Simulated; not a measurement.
Values are calculated unless marked as measured or tabulated.
Sc3+, 18 electrons, occupied as [Ar].

Level of theory: scalar-relativistic Kohn-Sham, r2SCAN, spin-unpolarised, spherical densities, finite nucleus; meta-GGA in the generalised Kohn-Sham scheme; Fermi nuclear charge, rms radius 3.5459 fm (a radial shooting solver on a logarithmic mesh with Libxc functionals).

Energy parts (hartree):
| part | energy |
|---|---|
| total | -762.63921 |
| kinetic | 768.53439 |
| electron-nucleus | -1790.11839 |
| Hartree | 297.23877 |
| exchange-correlation | -38.29398 |

Orbitals (lengths in bohr, moments of r in powers of bohr; <r^-3> diverges for s and p1/2; r(90%) holds 90 % of the orbital's charge):
orbital,occ.,eigenvalue (hartree),<r^4>,<r>,r(90%),<r^-3>
1s,2,-163.4894,0.0001331,0.07306,0.130,-
2s,2,-18.90536,0.03408,0.3424,0.532,-
2p,6,-15.65215,0.02819,0.3073,0.505,223.8
3s,2,-3.24328,2.609,1.057,1.57,-
3p,6,-2.40406,3.697,1.129,1.72,25.92
3d,0,-1.15587,9.781,1.337,2.18,2.069

The highest occupied level is 3p at -65.418 eV. The density falls to 0.001 e/bohr^3 at r = 2.72 bohr.

Run time: the run behind this took 0.06 s of wall time on one thread of Intel Xeon Platinum 8375C. The host was shared with other jobs.
